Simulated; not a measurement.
Computed order of ionisation of actinium. At each step one electron was removed from each of the four highest sub-shells of the ion before, moves of one valence electron (up to charge 6) and the configuration listed by NIST were tried, and the lowest configuration was kept. Code: a radial shooting solver on a logarithmic mesh with Libxc functionals. Model: Dirac Kohn-Sham, relativistic LDA (MacDonald-Vosko exchange, VWN5 correlation), spin-unpolarised, spherical densities, finite nucleus; Fermi nuclear charge, rms radius of each element as measured or else 0.836 A^(1/3) + 0.57 fm. Sub-shells are occupied by j as written (lower j first in brackets).

Ac: lowest configuration found [Rn] 6d(3/2: 1, 5/2: 0) 7s2; NIST configuration same; margin to the next tried (eV) 1.259; IE (eV) 5.525; NIST IE (eV) 5.380; kind exp.
Ac+: lowest configuration found [Rn] 7s2; NIST configuration same; margin to the next tried (eV) 0.852; IE (eV) 12.141; NIST IE (eV) 11.75; kind semi-emp.
Ac2+: lowest configuration found [Rn] 7s1; NIST configuration same; margin to the next tried (eV) 0.128; IE (eV) 17.696; NIST IE (eV) 17.44; kind semi-emp.
Ac3+: lowest configuration found [Rn]; NIST configuration same; margin to the next tried (eV) 19.617; IE (eV) 44.969; NIST IE (eV) 45; kind semi-emp.
Ac4+: lowest configuration found [Hg] 6p(1/2: 2, 3/2: 3); NIST configuration same; margin to the next tried (eV) 7.572; IE (eV) 56.192; NIST IE (eV) 55; kind theory
Ac5+: lowest configuration found [Hg] 6p(1/2: 2, 3/2: 2); NIST configuration same; margin to the next tried (eV) 8.059; IE (eV) 67.841; NIST IE (eV) 67; kind theory
Ac6+: lowest configuration found [Hg] 6p(1/2: 2, 3/2: 1); NIST configuration same; margin to the next tried (eV) 8.565; IE (eV) 79.860; NIST IE (eV) 79; kind theory
Ac7+: lowest configuration found [Hg] 6p(1/2: 2, 3/2: 0); NIST configuration same; margin to the next tried (eV) 9.096; IE (eV) 101.84; NIST IE (eV) 99; kind theory
Ac8+: lowest configuration found [Hg] 6p(1/2: 1, 3/2: 0); NIST configuration same; margin to the next tried (eV) 17.621; IE (eV) 115.64; NIST IE (eV) 114; kind theory
Ac9+: lowest configuration found [Hg]; NIST configuration same; margin to the next tried (eV) 18.150; IE (eV) 148.37; NIST IE (eV) 144; kind theory
Ac10+: lowest configuration found [Xe] 4f14 5d10 6s1; NIST configuration same; margin to the next tried (eV) 49.132; IE (eV) 163.70; NIST IE (eV) 161; kind theory
Ac11+: lowest configuration found [Xe] 4f14 5d10; NIST configuration same; margin to the next tried (eV) 51.763; IE (eV) 233.78; NIST IE (eV) 233; kind theory
Ac12+: lowest configuration found [Xe] 4f14 5d(3/2: 4, 5/2: 5); NIST configuration same; margin to the next tried (eV) 6.895; IE (eV) 257.36; NIST IE (eV) 255; kind theory
Ac13+: lowest configuration found [Xe] 4f14 5d(3/2: 4, 5/2: 4); NIST configuration same; margin to the next tried (eV) 7.136; IE (eV) 281.43; NIST IE (eV) 279; kind theory

Reference values: NIST Atomic Spectra Database (exp. = measured, semi-emp. = semi-empirical, theory = theoretical value adopted there). Spin polarisation and multiplet splitting are left out, so open shells lie too high by an amount that depends on their filling.

Beside tabulated values, note that spin-unpolarised runs miss the spin-polarisation part of the exchange energy of open shells.

Run times: 15 timed runs behind this took 0.14 to 2.9 s of wall time each (median 0.15 s), on one thread (processor not recorded).
